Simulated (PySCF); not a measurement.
PySCF was given this input:
```python
from pyscf import gto, scf, mcscf
import numpy

mol = gto.Mole()
mol.atom = '''
    Si    0.87036920    0.32311627    0.44388153
    Cl    1.42295962   -1.60558964    0.39412132
    Cl    2.01999341    1.41929902   -0.79727691
    N    -0.73754148    0.45517400   -0.12786856
    Si   -2.17261238   -0.37590469    0.41841168
    N    -3.34180322    0.07332780   -0.76076308
    H     1.06530021    0.80265245    1.80434741
    H    -0.93757185    1.27007809   -0.68620312
    H    -1.80788714   -1.78893643    0.52981046
    H    -2.64917041    0.16298653    1.69215786
    H    -3.11492125   -0.04706829   -1.73593937
    H    -4.29913364   -0.19324643   -0.60221167
'''
mol.basis = 'sto-3g'
mol.verbose = 3
mol.build()

mf = scf.RHF(mol)
mf.kernel()
mc = mcscf.CASSCF(mf, 6, 6)
mc.kernel()
occ = numpy.linalg.eigvalsh(mc.fcisolver.make_rdm1(mc.ci, mc.ncas, mc.nelecas))[::-1]
ss = mc.fcisolver.spin_square(mc.ci, mc.ncas, mc.nelecas)[0]
print('natural occupations', occ.round(4), ' <S^2>', round(ss, 4))
```

Q: What does this run give for the SCF-reference HOMO-LUMO gap, total energy, SCF-reference Mulliken (on the basis functions themselves) charges in atom order, number of basis functions, nuclear repulsion energy?

A: 
* **SCF-reference HOMO-LUMO gap**: 17.57 eV
* **total energy**: -1591.5662 Eh
* **SCF-reference Mulliken (on the basis functions themselves) charges in atom order**: Si1 1.09, Cl2 -0.38, Cl3 -0.37, N4 -0.73, Si5 1.00, N6 -0.62, H7 -0.12, H8 0.17, H9 -0.16, H10 -0.17, H11 0.16, H12 0.15
* **number of basis functions**: 52
* **nuclear repulsion energy**: 529.4368 Eh

Q: Roughly what does it cost on one core?

A: roughly 12 core-seconds.
